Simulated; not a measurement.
`C#CBCC` + H–F → `C#CBF` + ethane at 700 K and 1 bar (ligand exchange at a B–C bond).

Isolated molecules relaxed with PBE0-D4/def2-TZVP; ΔE leaves out vibrations. CCSD(T)/CBS adds triple-zeta CCSD(T) − MP2 to the extrapolated MP2 energy (def2 sets, frozen cores). This one scheme is used for every species. Each species was taken in one conformer, which may not be the lowest.

```
 species  CCSD(T)/CBS energy (Eh)  H − E (kJ/mol)  S (J/(mol·K))
`C#CBCC`               -181.15678           330.9          452.5
     H–F               -100.39570            45.2          198.5
 `C#CBF`               -201.88373           137.5          349.3
    `CC`                -79.71954           238.1          289.3
```

H − E and S are ideal-gas, rigid-rotor, harmonic terms from PBE0-D4/def2-TZVP, for one conformer and one mirror image of each species. 1 Eh = 2625.50 kJ/mol, R = 8.31446 J/(mol·K).

**Question.** By hand: ΔE, ΔH, ΔS and ΔG.

**Answer.** ΔE = (-201.88373) + (-79.71954) − (-181.15678) − (-100.39570) = -0.05079 Eh = -133.3 kJ/mol. Δ(H − E) = 137.5 + 238.1 − 330.9 − 45.2 = -0.5, so ΔH = -133.8 kJ/mol. ΔS = 349.3 + 289.3 − 452.5 − 198.5 = -12.4 J/(mol·K). ΔG = -133.8 − 700 × (-12.4)/1000 = -125.1 kJ/mol.

**Question.** By hand: the equilibrium constant, and the temperature at which ΔG would vanish if ΔH and ΔS stayed fixed.

**Answer.** log₁₀ K = −ΔG/(RT ln 10) = 9.3. ΔG = 0 at ΔH/ΔS = 10790 K, far beyond where these terms or the molecules hold.

The number of gas molecules stays the same, so ΔS is small and ΔH decides. A doubt of 5 kJ/mol in ΔE shifts log₁₀ K by 0.4 here. Other conformers and mirror images would add mixing entropy, several J/(mol·K) or more a flexible species. Modes under 60 cm⁻¹, often nearly free rotors, make the harmonic entropy too high. These are equilibria of isolated gas molecules and say nothing of rates. Largest T1 diagnostic: 0.015 (customary marks: 0.02 for closed shells, 0.045 for open ones).

Wall times of runs on species here (2 to 12 atoms): PBE0-D4/def2-TZVP relaxation (4 runs), 0.76 to 36 s each; PBE0-D4/def2-TZVP vibrational analysis (4 runs), 1.2 s to 2.3 min each. They ran on 2 to 4 threads of Arm Neoverse V1 (where recorded). Some hosts were shared, and the program was a development build.
